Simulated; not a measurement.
Relaxation of CH6F2Si2 (intended: SMILES FC[Si@H](F)[SiH3]; positions of F1 and Si3 exchanged). Method: PBE0/def2-TZVP, restricted.

Input:
```yaml
crystal:
  periodic: [false, false, false]
  atoms:
    - { symbol: F, position_ang: [-0.2941, -0.5406, -0.5945] }
    - { symbol: C, position_ang: [-1.5217, 0.6981, 0.0716] }
    - { symbol: Si, position_ang: [-1.6326, 0.5489, 1.4407] }
    - { symbol: F, position_ang: [-0.8097, -2.102, -0.2216] }
    - { symbol: Si, position_ang: [1.7068, -0.1765, 0.3282] }
    - { symbol: H, position_ang: [-1.1735, 1.7252, -0.1617] }
    - { symbol: H, position_ang: [-2.5111, 0.527, -0.4] }
    - { symbol: H, position_ang: [-0.1927, -0.3921, -2.0537] }
    - { symbol: H, position_ang: [2.6735, -1.151, -0.1987] }
    - { symbol: H, position_ang: [2.1519, 1.1864, 0.0023] }
    - { symbol: H, position_ang: [1.6032, -0.3234, 1.7875] }
basis:
  gaussian: { orbitals: def2-TZVP }
hamiltonian:
  xc: pbe0
magnetization:
  spin_polarized: false
relax:
  f_tol: 0.004
  max_steps: 150
  escape_saddle: false
```

Output:

```
[...]
integrals: 0.12 GiB planned
1292 factors; their error is unknown
mean field: 1.03 GiB planned
mean field -22314.31659505 eV, -820.0360096811 hartree, gradient 1.8e-5 eV, S^2 0.000000; 0 other end points of the search recorded, 0 dependent functions left out
the calculation of the forces begins
reference -22314.31662866 eV, -820.0360109161 hartree; 29, 29 occupied and 174, 174 virtual orbitals, 1292 factors
relax step  37: F+E_penalty+E_count = -22314.31659505 eV  Δ(F+E_penalty+E_count) = -2.406e-4 eV  max|allowed force component| = 5.274e-2 eV/Å  Δτ_max = 0.0109 Å  (33 SCF iters, accepted)
these checks for a lower state are left out or cut short: starts, cluster_reference, orbital_swaps, neighbouring_geometries, increment
integrals: 0.12 GiB planned
1292 factors; their error is unknown
mean field: 1.03 GiB planned
mean field -22314.31665215 eV, -820.0360117793 hartree, gradient 1.8e-5 eV, S^2 0.000000; 0 other end points of the search recorded, 0 dependent functions left out
the calculation of the forces begins
reference -22314.31668575 eV, -820.0360130142 hartree; 29, 29 occupied and 174, 174 virtual orbitals, 1292 factors
relax step  38: F+E_penalty+E_count = -22314.31665215 eV  Δ(F+E_penalty+E_count) = -5.710e-5 eV  max|allowed force component| = 3.743e-2 eV/Å  Δτ_max = 0.0077 Å  (35 SCF iters, accepted)
these checks for a lower state are left out or cut short: starts, cluster_reference, orbital_swaps, neighbouring_geometries, increment
integrals: 0.12 GiB planned
1292 factors; their error is unknown
mean field: 1.03 GiB planned
mean field -22314.31672446 eV, -820.0360144367 hartree, gradient 1.8e-5 eV, S^2 0.000000; 0 other end points of the search recorded, 0 dependent functions left out
the calculation of the forces begins
reference -22314.31675806 eV, -820.0360156715 hartree; 29, 29 occupied and 174, 174 virtual orbitals, 1292 factors
relax step  39: F+E_penalty+E_count = -22314.31672446 eV  Δ(F+E_penalty+E_count) = -7.231e-5 eV  max|allowed force component| = 1.149e-2 eV/Å  Δτ_max = 0.0338 Å  (33 SCF iters, accepted)
these checks for a lower state are left out or cut short: starts, cluster_reference, orbital_swaps, neighbouring_geometries, increment
integrals: 0.12 GiB planned
1292 factors; their error is unknown
mean field: 1.03 GiB planned
mean field evaluation 320: about -22314.3167 eV, gradient 3.5e-3 eV
mean field -22314.31669957 eV, -820.0360135220 hartree, gradient 1.8e-5 eV, S^2 0.000000; 0 other end points of the search recorded, 0 dependent functions left out
the calculation of the forces begins
reference -22314.31673317 eV, -820.0360147568 hartree; 29, 29 occupied and 174, 174 virtual orbitals, 1292 factors
relax step  40: F+E_penalty+E_count = -22314.31669957 eV  Δ(F+E_penalty+E_count) = +2.489e-5 eV  max|allowed force component| = 1.752e-2 eV/Å  Δτ_max = 0.0213 Å  (33 SCF iters, rejected (line search))
these checks for a lower state are left out or cut short: starts, cluster_reference, orbital_swaps, neighbouring_geometries, increment
integrals: 0.12 GiB planned
1292 factors; their error is unknown
mean field: 1.03 GiB planned
mean field -22314.31678999 eV, -820.0360168451 hartree, gradient 1.8e-5 eV, S^2 0.000000; 0 other end points of the search recorded, 0 dependent functions left out
the calculation of the forces begins
reference -22314.31682359 eV, -820.0360180799 hartree; 29, 29 occupied and 174, 174 virtual orbitals, 1292 factors
relax step  41: F+E_penalty+E_count = -22314.31678999 eV  Δ(F+E_penalty+E_count) = -6.553e-5 eV  max|allowed force component| = 5.715e-3 eV/Å  Δτ_max = 0.0103 Å  (33 SCF iters, accepted)
these checks for a lower state are left out or cut short: starts, cluster_reference, orbital_swaps, neighbouring_geometries, increment
integrals: 0.12 GiB planned
1292 factors; their error is unknown
mean field: 1.03 GiB planned
mean field -22314.31680626 eV, -820.0360174428 hartree, gradient 1.8e-5 eV, S^2 0.000000; 0 other end points of the search recorded, 0 dependent functions left out
the calculation of the forces begins
reference -22314.31683986 eV, -820.0360186778 hartree; 29, 29 occupied and 174, 174 virtual orbitals, 1292 factors
relax step  42: F+E_penalty+E_count = -22314.31680626 eV  Δ(F+E_penalty+E_count) = -1.627e-5 eV  max|allowed force component| = 3.893e-3 eV/Å  Δτ_max = 0.0051 Å  (35 SCF iters, accepted)
these checks for a lower state are left out or cut short: starts, cluster_reference, orbital_swaps, neighbouring_geometries, increment
integrals: 0.12 GiB planned
1292 factors; their error is unknown
mean field: 1.03 GiB planned
mean field -22314.31681374 eV, -820.0360177179 hartree, gradient 2.5e-5 eV, S^2 0.000000; 0 other end points of the search recorded, 0 dependent functions left out
the calculation of the forces begins
reference -22314.31684735 eV, -820.0360189530 hartree; 29, 29 occupied and 174, 174 virtual orbitals, 1292 factors
relax step  43: F+E_penalty+E_count = -22314.31681374 eV  Δ(F+E_penalty+E_count) = -7.485e-6 eV  max|allowed force component| = 4.460e-3 eV/Å  Δτ_max = 0.0035 Å  (24 SCF iters, accepted)
these checks for a lower state are left out or cut short: starts, cluster_reference, orbital_swaps, neighbouring_geometries, increment
integrals: 0.12 GiB planned
1292 factors; their error is unknown
mean field: 1.03 GiB planned
mean field -22314.31682509 eV, -820.0360181349 hartree, gradient 1.8e-5 eV, S^2 0.000000; 0 other end points of the search recorded, 0 dependent functions left out
the calculation of the forces begins
reference -22314.31685871 eV, -820.0360193704 hartree; 29, 29 occupied and 174, 174 virtual orbitals, 1292 factors
relax step  44: F+E_penalty+E_count = -22314.31682509 eV  Δ(F+E_penalty+E_count) = -1.135e-5 eV  max|allowed force component| = 5.387e-3 eV/Å  Δτ_max = 0.0096 Å  (35 SCF iters, accepted)
these checks for a lower state are left out or cut short: starts, cluster_reference, orbital_swaps, neighbouring_geometries, increment
integrals: 0.12 GiB planned
1292 factors; their error is unknown
mean field: 1.03 GiB planned
mean field evaluation 352: about -22314.3167 eV, gradient 3.0e-1 eV
mean field -22314.31682960 eV, -820.0360183005 hartree, gradient 1.8e-5 eV, S^2 0.000000; 0 other end points of the search recorded, 0 dependent functions left out
the calculation of the forces begins
reference -22314.31686323 eV, -820.0360195363 hartree; 29, 29 occupied and 174, 174 virtual orbitals, 1292 factors
relax step  45: F+E_penalty+E_count = -22314.31682960 eV  Δ(F+E_penalty+E_count) = -4.506e-6 eV  max|allowed force component| = 4.277e-3 eV/Å  Δτ_max = 0.0056 Å  (34 SCF iters, accepted)
these checks for a lower state are left out or cut short: starts, cluster_reference, orbital_swaps, neighbouring_geometries, increment
integrals: 0.12 GiB planned
1292 factors; their error is unknown
mean field: 1.03 GiB planned
mean field -22314.31683334 eV, -820.0360184381 hartree, gradient 1.1e-5 eV, S^2 0.000000; 0 other end points of the search recorded, 0 dependent functions left out
the calculation of the forces begins
reference -22314.31686698 eV, -820.0360196743 hartree; 29, 29 occupied and 174, 174 virtual orbitals, 1292 factors
relax step  46: F+E_penalty+E_count = -22314.31683334 eV  Δ(F+E_penalty+E_count) = -3.744e-6 eV  max|allowed force component| = 1.798e-3 eV/Å  Δτ_max = 0.0047 Å  (25 SCF iters, accepted)
integrals: 0.12 GiB planned
1292 factors; their error is unknown
mean field: 1.03 GiB planned
mean field -22314.31683334 eV, -820.0360184381 hartree, gradient 1.4e-5 eV, S^2 0.000000; 1 other end points of the search recorded, 0 dependent functions left out
the calculation of the forces begins
reference -22314.31686698 eV, -820.0360196743 hartree; 29, 29 occupied and 174, 174 virtual orbitals, 1292 factors
Total energy: -22314.31686698 eV, -820.0360196743 hartree
Atom 0 at    -0.314497    -0.205349    -2.798109 Å, force    -0.000347     0.000435     0.000374 eV/Å
Atom 1 at    -1.551131     0.713790    -0.278509 Å, force     0.000808    -0.001592     0.000400 eV/Å
Atom 2 at    -0.580190    -0.400851     0.559918 Å, force    -0.001751     0.001798    -0.001662 eV/Å
Atom 3 at    -1.156531    -1.822517     0.985364 Å, force     0.000550     0.000937     0.000216 eV/Å
Atom 4 at     1.685266    -0.187548     1.051445 Å, force     0.000462     0.000036     0.000160 eV/Å
Atom 5 at    -1.144684     1.699673    -0.484451 Å, force    -0.000231    -0.001518     0.000602 eV/Å
Atom 6 at    -2.604465     0.576786    -0.495092 Å, force     0.000467     0.000660     0.000182 eV/Å
Atom 7 at    -0.739378     0.037058    -1.990243 Å, force     0.000744    -0.000497    -0.000069 eV/Å
Atom 8 at     2.435267    -1.261170     0.356279 Å, force    -0.000394     0.000483     0.000076 eV/Å
Atom 9 at     2.098400     1.153866     0.574315 Å, force    -0.000306    -0.000589     0.000328 eV/Å
Atom 10 at     1.871942    -0.303739     2.519183 Å, force    -0.000002    -0.000152    -0.000607 eV/Å
Dipole moment:     0.219468     0.182793     0.677824 e Å
```

Vibrations at the relaxed geometry, end of the output:

```
Atom 3 at    -1.156531    -1.822517     0.985364 Å, force     0.000519     0.000872     0.000100 eV/Å
Atom 4 at     1.685266    -0.187548     1.051445 Å, force     0.000429     0.000007     0.000200 eV/Å
Atom 5 at    -1.144684     1.699673    -0.484451 Å, force    -0.000366    -0.001491     0.000585 eV/Å
Atom 6 at    -2.604465     0.576786    -0.495092 Å, force     0.000457     0.000732     0.000170 eV/Å
Atom 7 at    -0.739378     0.037058    -1.990243 Å, force     0.000739    -0.000508     0.000001 eV/Å
Atom 8 at     2.435267    -1.261170     0.356279 Å, force    -0.000370     0.000486     0.000053 eV/Å
Atom 9 at     2.098400     1.153866     0.574315 Å, force    -0.000315    -0.000594     0.000319 eV/Å
Atom 10 at     1.871942    -0.303739     2.519183 Å, force    -0.000002    -0.000152    -0.000611 eV/Å
Dipole moment:     0.219468     0.182787     0.677818 e Å
Vibrations: 25.99 49.98 91.57 134.39 176.63 202.66 237.17 422.35 485.20 517.38 529.71 613.48 692.39 731.69 766.19 839.89 894.59 923.42 933.78 1037.81 1367.35 2236.55 2251.79 2260.07 3154.76 3251.77 3588.43 cm⁻¹, zero-point energy 1.761629 eV
```

Outcome: it ends as a complex of CH5FSi2 + FH (closest contact C2···H8 2.0 Å), SMILES C=[Si](F)[SiH3].F; minimum of the loosely bound pieces. Distances between the pieces and their soft modes are only loosely converged. Another start of this set ends 20.1 kcal/mol lower at this level (the intended structure, SMILES FC[Si@H](F)[SiH3]; C1). Bonds are judged by distance (1.2 times the sum of covalent radii, 1.32 for bridging hydrogen, 1.5 where pieces are held stiffly; atoms across a flat four-ring of two O, N, S or halogen bridges, and doubly bridged s-block atoms, are not joined). Atom labels in these lines count from 1, the log counts from 0.
